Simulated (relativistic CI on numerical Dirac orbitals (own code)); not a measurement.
Radial Dirac CI calculation of Dy57+.

Command:

```sh
python run_levels.py task.json out
```

Input:

```
atom Dy  Z=66  charge=57  electrons=9
nucleus A=164  rms_radius_fm=5.2218
hamiltonian dirac-coulomb  breit=on  qed=on  c_scale=1
orbitals kli  potential=per-configuration
slater_scale 1
correlation none
mixing on
grid step=0.0125 r_max=2.3
scf mixing=0.4 start=green max_iterations=86 tolerance=1e-14 node_fill=0.05
configurations
  [He] 2s2 2p5
  [He] 2s 2p6
  [He] 2p6 3s
  [He] 2p6 3p
  [He] 2p6 3d
end
```

Output:

```
SCF 1: [He] 2s2 2p5
 iter      energy (Ha)   residual   last orbital (Ha)
    1     -8137.639502   3.57e+00   -534.20280
    2     -8146.223901   2.13e+00   -501.50130
    3     -8150.868729   3.94e-02   -455.41970
    4     -8150.871846   7.57e-03   -455.81395
    5     -8150.872010   5.33e-05   -455.67105
    6     -8150.872010   1.04e-05   -455.67235
    7     -8150.872010   1.69e-07   -455.67218
    8     -8150.872010   5.95e-09   -455.67218
    9     -8150.872010   4.14e-11   -455.67218
   10     -8150.872010   7.02e-13   -455.67218
   11     -8150.872010   6.61e-13   -455.67218
   12     -8150.872010   1.04e-13   -455.67218
   13     -8150.872010   1.30e-13   -455.67218
   14     -8150.872010   1.02e-13   -455.67218
   15     -8150.872010   8.45e-14   -455.67218
   16     -8150.872010   7.05e-14   -455.67218
   17     -8150.872010   1.02e-14   -455.67218
   18     -8150.872010   1.24e-15   -455.67218
SCF 2: [He] 2s 2p6
 iter      energy (Ha)   residual   last orbital (Ha)
    1     -8101.366495   3.64e+00   -534.20280
    2     -8110.583140   2.17e+00   -500.86189
    3     -8115.553853   3.99e-02   -454.03644
    4     -8115.557813   6.56e-03   -454.39009
    5     -8115.557894   9.71e-05   -454.25719
    6     -8115.557895   1.43e-05   -454.25667
    7     -8115.557895   2.31e-07   -454.25648
    8     -8115.557895   5.27e-09   -454.25648
    9     -8115.557895   1.50e-10   -454.25648
   10     -8115.557895   1.52e-13   -454.25648
      ... 35 steps not shown
SCF 5: [He] 2p6 3d
 iter      energy (Ha)   residual   last orbital (Ha)
    1     -7792.589305   3.56e+00   -225.61197
    2     -7801.509905   2.12e+00   -210.71070
    3     -7806.311115   3.85e-02   -190.45280
    4     -7806.315655   8.28e-03   -190.31028
    5     -7806.315691   6.93e-05   -190.25394
    6     -7806.315691   7.89e-06   -190.25426
    7     -7806.315691   2.98e-07   -190.25425
    8     -7806.315691   9.37e-10   -190.25425
    9     -7806.315691   2.02e-10   -190.25425
   10     -7806.315691   8.95e-13   -190.25425
   11     -7806.315691   2.05e-12   -190.25425
   12     -7806.315691   1.61e-12   -190.25425
   13     -7806.315691   1.50e-13   -190.25425
   14     -7806.315691   3.78e-14   -190.25425
   15     -7806.315691   9.78e-15   -190.25425
orbital energies (Ha): 1s -2155.5083  2s -499.1425  2p1/2 -486.7084  2p3/2 -455.6722
configuration averages (Ha): Dirac-Coulomb, Breit, QED
  2s2 2p5                      -8150.872010    8.148245    7.409810
  2s 2p6                       -8115.557895    8.322875    6.990964
  2p6 3s                       -7824.827506    7.930324    6.649651
  2p6 3p                       -7815.179657    7.962148    6.535278
  2p6 3d                       -7806.315691    7.867700    6.522095
levels: no., configuration, term, J, E (cm-1), weight
   1 2s2 2p5                2P*  3/2              0.0  1.00
   2 2s2 2p5                2P*  1/2        6646572.4  1.00
   3 2s 2p6                 2S   1/2        9912451.6  1.00
   4 2p6 3s                 2S   1/2       73559143.7  1.00
   5 2p6 3p                 2P*  1/2       74420372.8  1.00
   6 2p6 3p                 2P*  3/2       76277529.8  1.00
   7 2p6 3d                 2D   3/2       77311559.3  1.00
   8 2p6 3d                 2D   5/2       77759380.3  1.00
lowest total energy -8145.408717 Ha
end: converged
```

Against the reference input this run has: SCF tolerance 1e-14. The reference run ends at -8145.408717 Ha with Breit and QED terms. The iteration limit was 86 against 150. The change (SCF tolerance 1e-14) leaves the energy and the levels as they were.

Run time about 0.1 s of CPU on one thread of Intel Xeon Platinum 8488C (shared host).
